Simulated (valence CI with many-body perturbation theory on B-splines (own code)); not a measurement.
# Questions on Es⁶⁶⁺

Level of theory: valence CI with perturbative core correlation (CI+MBPT): five valence electrons over a frozen Dirac-Fock core [Ar] 3d10, radial functions for each j: 9 s, 9 p, 8 d, 6 f, 3 g, 1 h, with the one-electron correlation potential Σ1, the two-electron term Σ2, the three-electron term Σ3, Breit, model QED; selected CI, second order for the rest (own B-spline code, finite nucleus).

No measured spectrum was set against this ion. As an estimate, large intervals hold to a few tenths of a per cent, small ones and those within an open d or f shell to about a per cent. Among the levels kept, up to 540 cm⁻¹ of a level comes from second order outside the variational space, and about a tenth of that is noise between levels of different J, which matters for small intervals.

Levels are named by their leading jj configuration (3d3/2^4 stands for four electrons in 3d with j = 3/2), which in mixed levels can hold well under half, so a name can repeat and another be missing.

Rates and lifetimes use the calculated energies. Strong lines usually hold to 10 to 20 %, long lifetimes can be off by a factor of two.

**Question.** What is the ground level?

**Answer.** (4s^2 4p1/2^2 4p3/2) J=3/2, composition 49 % 4s2 4p3 2P° + 27 % 4s2 4p3 2D° + 23 % 4s2 4p3 4S°, g = 1.333.

**Question.** Among levels below 1089.6 eV, which E1 lines absorb most strongly from the ground level?

**Answer.** to (4s^2 4p1/2 4p3/2 4d3/2) J=5/2 at 1.696 nm, f = 0.850; to (4s^2 4p1/2 4p3/2 4d3/2) J=3/2 at 1.688 nm, f = 0.811; to (4s 4p1/2^2 4p3/2^2) J=3/2 at 1.902 nm, f = 0.342.

**Question.** Where does the other parity begin?

**Answer.** At (4s^2 4p1/2^2 4d3/2) J=3/2, 246.9 eV.

**Question.** What is the ionisation energy?

**Answer.** 4707.4 eV; NIST lists 4700 ± 40 eV (theoretical).

**Question.** What are the static dipole polarisabilities of the lowest levels?

**Answer.** (4s^2 4p1/2^2 4p3/2) J=3/2 0.00653 (tensor 0.00030) bohr³, of which the core gives 0.000488.

**Question.** How well does LS coupling describe the low levels?

**Answer.** Among the lowest 20 levels the leading LS term, summed over configurations, holds 55 % on average. For single configurations the figures are 54 % in LS and 98 % in jj coupling. Terms mix most in the J = 5/2 level at 350.4 eV, where the leading one holds 36 %.

**Question.** Name the longest-lived excited levels whose lifetime is computed, and their main decay.

**Answer.** (4s^2 4p1/2 4p3/2 4d5/2) J=9/2 at 800.8 eV lives 8.15 ns, mostly by E2 to (4s^2 4p1/2^2 4d5/2) J=5/2; (4s^2 4p1/2 4p3/2^2) J=5/2 at 462.7 eV lives 3.25 ns, mostly by M1 to (4s^2 4p1/2^2 4p3/2) J=3/2; (4s^2 4p1/2 4p3/2^2) J=1/2 at 473.3 eV lives 1.82 ns, mostly by M1 to (4s^2 4p1/2^2 4p3/2) J=3/2.

Cost: the run behind this needed 3.9 min of wall time on one thread of Intel Xeon Platinum 8488C (Sapphire Rapids). The host was shared with other jobs, which can slow a run.
